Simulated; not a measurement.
Polarisabilities and homonuclear dispersion coefficients (atomic units). Level of theory: non-relativistic Kohn-Sham, LB94 model potential, spin-polarised, spherical densities, point nucleus; open shells are filled with parallel spins first (a radial shooting solver on a logarithmic mesh with Libxc functionals). Response by self-consistent Sternheimer equations with the Hartree and adiabatic LDA kernel. For heavy and open-shell atoms this level of theory can miss by tens of per cent. "Uncoupled" leaves out the induced potential. Quadrupole and octupole values are given only where no p, d or f shell is open.

species,configuration,alpha1 (bohr^3),"alpha1, uncoupled",C6,recommended alpha1
Fe,[Ar] 3d6 4s2,47.80,85.64,380.0,62 +/- 4
Fe+,[Ar] 3d6 4s1,20.80,29.23,94.42,-
Fe2+,[Ar] 3d6,3.373,4.202,9.807,-
Fe3+,[Ar] 3d5,1.833,2.286,4.531,-
Fe4+,[Ar] 3d4,1.191,1.542,2.527,-
Fe5+,[Ar] 3d3,0.8673,1.180,1.580,-
Fe6+,[Ar] 3d2,0.6864,0.9872,1.073,-

Recommended values: Schwerdtfeger and Nagle, table of static dipole polarisabilities (2023 update), measured or computed.

Run times: 7 timed runs behind this took 1.1 to 1.6 s of wall time each (median 1.3 s), on one thread (processor not recorded).
